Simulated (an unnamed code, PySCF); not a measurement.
C3H11FSi2, SMILES CC(C)[SiH2][SiH2]F. Atoms are numbered in the order given.

```xyz
17

C     -2.0573     0.9169    -0.4828
C     -1.4391    -0.4534    -0.7973
C     -1.6642    -1.4526     0.3482
Si     0.4166    -0.2983    -1.2042
Si     1.4980     0.7956     0.5788
F      0.7749     0.3086     1.9736
H     -3.1460     0.8302    -0.3262
H     -1.6318     1.3410     0.4426
H     -1.8944     1.6458    -1.2932
H     -1.9145    -0.8503    -1.7135
H     -1.1564    -1.1193     1.2672
H     -1.2835    -2.4559     0.0991
H     -2.7393    -1.5511     0.5766
H      1.0239    -1.6470    -1.4186
H      0.6333     0.5147    -2.4418
H      1.3451     2.2779     0.5000
H      2.9508     0.4756     0.6872
```
Charge 0, spin multiplicity 1.

Geometry: B3LYP-D3(BJ)/def2-SVP. The structure was generated by enumeration, and PubChem lists no compound with its InChIKey, so it may never have been made. One conformer was computed; it need not be the lowest.

Two levels are set side by side: PBE-D3(BJ)/def2-SVP (unnamed code) and B3LYP-D3(BJ)/def2-SVP (unnamed code). Each level has its own optimised geometry; the coordinates shown are those of the second. Frequencies come from the Hessian of PySCF at each geometry. Differences are taken from unrounded values.

| quantity | B3LYP-D3(BJ) | PBE-D3(BJ) | PBE-D3(BJ) minus B3LYP-D3(BJ) |
|---|---|---|---|
| mean bond length (Å) | 1.417 | 1.425 | 0.008 |
| bond C1–C2 (Å) | 1.536 | 1.536 | 0.001 |
| bond C2–C3 (Å) | 1.537 | 1.538 | 0.001 |
| bond C2–Si4 (Å) | 1.906 | 1.914 | 0.008 |
| bond Si4–Si5 (Å) | 2.355 | 2.357 | 0.002 |
| bond Si5–F6 (Å) | 1.645 | 1.656 | 0.011 |
| bond C1–H7 (Å) | 1.103 | 1.111 | 0.008 |
| bond C1–H8 (Å) | 1.103 | 1.111 | 0.008 |
| bond C1–H9 (Å) | 1.102 | 1.109 | 0.007 |
| bond C2–H10 (Å) | 1.106 | 1.114 | 0.008 |
| bond C3–H11 (Å) | 1.102 | 1.110 | 0.008 |
| bond C3–H12 (Å) | 1.102 | 1.109 | 0.007 |
| bond C3–H13 (Å) | 1.103 | 1.111 | 0.008 |
| bond Si4–H14 (Å) | 1.495 | 1.508 | 0.013 |
| bond Si4–H15 (Å) | 1.496 | 1.510 | 0.014 |
| bond Si5–H16 (Å) | 1.492 | 1.506 | 0.014 |
| bond Si5–H17 (Å) | 1.492 | 1.506 | 0.014 |
| highest harmonic wavenumber (cm⁻¹) | 3115 | 3059 | -56 |
| mean harmonic wavenumber (cm⁻¹) | 1274 | 1238 | -36 |
| zero-point energy (kcal/mol) | 81.98 | 79.66 | -2.32 |

Exact exchange shortens and stiffens bonds; PBE has none. Differences between two approximate levels are no errors against the true value.
